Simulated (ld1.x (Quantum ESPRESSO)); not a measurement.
## plutonium, TM semilocal: configuration errors across variants

* Element: plutonium
* Generator: ld1.x (Quantum ESPRESSO) 7.5
* Type: norm-conserving Troullier–Martins (semilocal form)
* Functional: Wu–Cohen
* Relativity: scalar-relativistic
* Frozen core: [Xe] 4f14 5d10
* Valence charge: 16
* Reference configuration: 5f6 6s2 6p6 6d0 7s1.75 7p0 (charge +0.25)
* Partial waves: 6p (bound): rc 2.55 bohr; 6d (bound, empty): rc 3.85 bohr; 5f (bound): rc 1.35 bohr; 6s (bound): rc 1.85 bohr
* Local potential: the s channel
* Core correction: none

Occupied shells without a wave of their own: 7s. They enter only through the test configuration that unscreens the potential.

All-electron excitation energies from the reference (eV): (1) 5f6 6s2 6p6 6d0 7s2 7p0 -1.119; (2) 5f6 6s2 6p6 6d0 7s1 7p0 5.217; (3) 5f6 6s2 6p6 6d0 7s0 7p0 16.814; (4) 5f6 6s2 6p6 6d0.5 7s1.5 7p0 0.161; (5) 5f5 6s2 6p6 6d1 7s2 7p0 0.675; (6) 5f5 6s2 6p6 6d0 7s2 7p0 6.054; (7) 5f7 6s2 6p6 6d0 7s0 7p0 7.193.

A semilocal file is local in each channel, so a ghost entry of none says nothing of the separable form that plane-wave codes build from it.

For the base: The 7s level has no wave, so the channel is fitted at the deeper level alone: the likely source of the large errors.

On the changes marked as counting shells twice: ld1.x takes every shell without a wave as core, so the model core holds the marked electrons as well and exchange and correlation see them twice. This cancels in the reference configuration, but the file is broken for other ones, and its errors say nothing about a proper core correction.

Tests that are not counted but printed errors over 1 eV. “wave 5f (bound): rc 1.35 bohr becomes 5f (bound): rc 2.08 bohr”: 5f6 6s2 6p6 6d0 7s2 7p0 (pseudo-atom not self-consistent, printed error -1229 eV). “wave 6s (bound): rc 1.85 bohr becomes 6s (bound): rc 1.32 bohr”: 5f6 6s2 6p6 6d0.5 7s1.5 7p0 (solver errors, printed error -13.6 eV).

3 further variants failed, have other tests or another functional or relativity, and are left out.

The file “base” misses its own reference levels by 0.3 eV. The file “wave 5f (bound): rc 1.35 bohr becomes 5f (bound): rc 2.08 bohr” misses its own reference levels by 0.3 eV. The file “wave 6d (bound): rc 3.85 bohr becomes 6d (bound): rc 3.18 bohr” misses its own reference levels by 0.3 eV. The file “wave 6p (bound): rc 2.55 bohr becomes 6p (bound): rc 3.38 bohr” misses its own reference levels by 0.3 eV. The file “core correction a·sin(br)/r model core inside 0.90 bohr (7s counted twice)” misses its own reference levels by 0.3 eV.

Errors AE − PS in meV (a dash: test not solved or not reliable):

```tsv
change	(1)	(2)	(3)	(4)	(5)	(6)	(7)	bound ghosts
base	+65	-257	-787	-63	+148	+238	-460	none
wave 5f (bound): rc 1.35 bohr becomes 5f (bound): rc 2.08 bohr	–	-256	-785	-63	+182	+256	-449	none
wave 6s (bound): rc 1.85 bohr becomes 6s (bound): rc 1.32 bohr	+18	-70	-214	–	+68	+119	-139	none
wave 6d (bound): rc 3.85 bohr becomes 6d (bound): rc 3.18 bohr	+65	-257	-787	-63	+158	+238	-460	none
wave 6p (bound): rc 2.55 bohr becomes 6p (bound): rc 3.38 bohr	+65	-257	-787	-63	+169	+264	-445	none
core correction a·sin(br)/r model core inside 0.90 bohr (7s counted twice)	+56	-359	-1360	-67	+96	+214	-784	none
```

Q: Give the same row for: all radii scaled by about 0.79 (s 1.46, p 2.02, d 3.04, f 1.06 bohr).

A: +15, -58, -177, -14, +43, +77, -142; bound ghosts: none.

Run times: 7 timed runs behind this took 3.4 to 4.6 s of wall time each (median 3.6 s), on one thread (processor not recorded).
